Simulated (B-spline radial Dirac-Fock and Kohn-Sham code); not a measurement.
The M5-N67N67 Auger spectrum of Fm

System: the Fm atom in the configuration [Rn] 5f14 (not the ground configuration).

Method: ΔSCF Dirac-Fock with Breit, self-energy and vacuum polarisation, finite nucleus, configuration average. Computed with a radial finite-basis atomic code. The two-hole levels come from diagonalising the Coulomb interaction among the jj configurations; intensities are independent-particle Coulomb rates. Kinetic energies are from the vacuum level. Correlation energy is missing from these numbers.

```tsv
kinetic energy (eV)	J	leading jj holes (weight)	leading LS term (weight)
3269.4	0	N6N6 (0.96)	¹S0 (0.63)
3283.1	2	N6N6 (0.96)	¹D2 (0.46)
3288.8	4	N6N6 (0.99)	³H4 (0.68)
3296.0	1	N6N7 (1.00)	³P1 (1.00)
3297.9	6	N6N7 (0.98)	¹I6 (0.94)
3299.7	2	N6N7 (0.94)	³P2 (0.58)
3305.4	3	N6N7 (1.00)	³F3 (1.00)
3305.8	4	N6N7 (1.00)	¹G4 (0.36)
3307.2	0	N7N7 (0.96)	³P0 (0.63)
3307.9	5	N6N7 (1.00)	³H5 (1.00)
3317.3	2	N7N7 (0.97)	¹D2 (0.53)
3323.6	4	N7N7 (1.00)	³F4 (0.60)
3325.2	6	N7N7 (0.98)	³H6 (0.94)
```

The intensity is shared as follows: 3297.9 eV 42.3 %, 3325.2 eV 22.2 %, 3307.9 eV 9.3 %, 3323.6 eV 9.2 %, 3305.8 eV 6.6 %, 3317.3 eV 3.5 %, 3305.4 eV 2.8 %, 3299.7 eV 1.5 %, 3283.1 eV 1.0 %, 3288.8 eV 0.7 %, 3307.2 eV 0.5 %, 3296.0 eV 0.3 %, 3269.4 eV 0.2 %.

The strongest line, by its leading LS label ¹I6, lies at 3297.9 eV. The mean weight of the leading component is 0.98 in jj and 0.72 in LS coupling, so jj labels describe these levels better.
